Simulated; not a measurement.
Trial structure: [C4H11Ge]+ (intended: bonds 3 C–C, 1 C–Ge, 8 C–H, 3 Ge–H), positions of C1 and Ge5 exchanged.

```xyz
16

C      2.1344    -0.1412    -0.1697
C     -0.6283     0.0060    -0.0641
C     -1.1350    -0.9741     0.9063
C      0.2378    -0.3864    -1.0893
Ge    -1.0484     1.4046     0.0693
H     -2.0694     1.4948    -0.3110
H     -0.4286     2.0839    -0.5140
H     -1.0852     1.7246     1.1102
H     -0.4880    -1.8468     0.9891
H     -2.1021    -1.3390     0.5471
H     -1.3106    -0.5353     1.8870
H      0.2400    -1.4445    -1.3454
H      0.3000     0.2747    -1.9513
H      2.1768    -1.1894     0.8960
H      3.0416    -0.3858    -1.3325
H      2.1648     1.2538     0.3724
```
Charge +1, spin multiplicity 1.

### Question
Describe the outcome of relaxing it with PBE0/def2-TZVP, restricted.

### Answer
After 24 energy evaluations the energy has fallen by 487.6 kcal/mol and it rearranges, SMILES CC[C+](C)[GeH3]. Against the start: Newly counted as bonds: C1–C4 (2.12 → 1.58 Å), C1–H14 (1.50 → 1.09 Å), C1–H15 (1.49 → 1.09 Å), C1–H16 (1.50 → 1.09 Å). The end point (C1): minimum.

Final geometry:
Bond lengths (Å): C1–C4 1.584, C1–H14 1.089, C1–H15 1.092, C1–H16 1.089, C2–C3 1.449, C2–C4 1.435, C2–Ge5 2.009, C3–H9 1.092, C3–H10 1.112, C3–H11 1.092, C4–H12 1.092, C4–H13 1.090, Ge5–H6 1.531, Ge5–H7 1.525, Ge5–H8 1.527; angles (°): C4–C1–H14 112.1, C4–C1–H15 104.4, C4–C1–H16 112.5, H14–C1–H15 109.0, H14–C1–H16 110.1, H15–C1–H16 108.5, C3–C2–C4 120.1, C3–C2–Ge5 119.7, C4–C2–Ge5 120.2, C2–C3–H9 114.8, C2–C3–H10 101.8, C2–C3–H11 114.7, H9–C3–H10 106.5, H9–C3–H11 112.8, H10–C3–H11 104.8, C1–C4–C2 98.6, C1–C4–H12 108.3, C1–C4–H13 107.6, C2–C4–H12 114.3, C2–C4–H13 114.6, H12–C4–H13 112.2, C2–Ge5–H6 101.8, C2–Ge5–H7 106.3, C2–Ge5–H8 106.0, H6–Ge5–H7 113.5, H6–Ge5–H8 112.9, H7–Ge5–H8 115.0.

Another start of this set ends 26.2 kcal/mol lower at this level (the intended structure, bonds 3 C–C, 1 C–Ge, 8 C–H, 3 Ge–H; Cs). Bonds are judged by distance (1.2 times the sum of covalent radii, 1.32 for bridging hydrogen, 1.5 where pieces are held stiffly; atoms across a flat four-ring of two O, N, S or halogen bridges, and doubly bridged s-block atoms, are not joined).
